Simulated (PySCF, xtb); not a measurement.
C₄H₂Cl₃F, SMILES C=C=C(Cl)C(F)(Cl)Cl. One conformer was computed; it need not be the lowest.

Harmonic wavenumbers (cm⁻¹) from xtb with GFN2-xTB at its own minimum, in rising order: 31, 108, 121, 141, 222, 261, 332, 341, 369, 450, 459, 498, 566, 706, 759, 874, 937, 955, 1077, 1260, 1407, 2062, 3080, 3091.

Question: What does B3LYP-D3(BJ)/def2-SVP in PySCF 2.14.0 give at its own minimum? (Estimate from the structure and the level; the computed values follow.)

Answer: 47, 135, 142, 172, 254, 291, 376, 378, 403, 499, 533, 543, 594, 825, 832, 905, 989, 1046, 1183, 1273, 1452, 2074, 3117, 3205. Paired by order, the mean absolute difference is 48 cm⁻¹ and the zero-point energies are 28.7 and 30.4 kcal/mol.
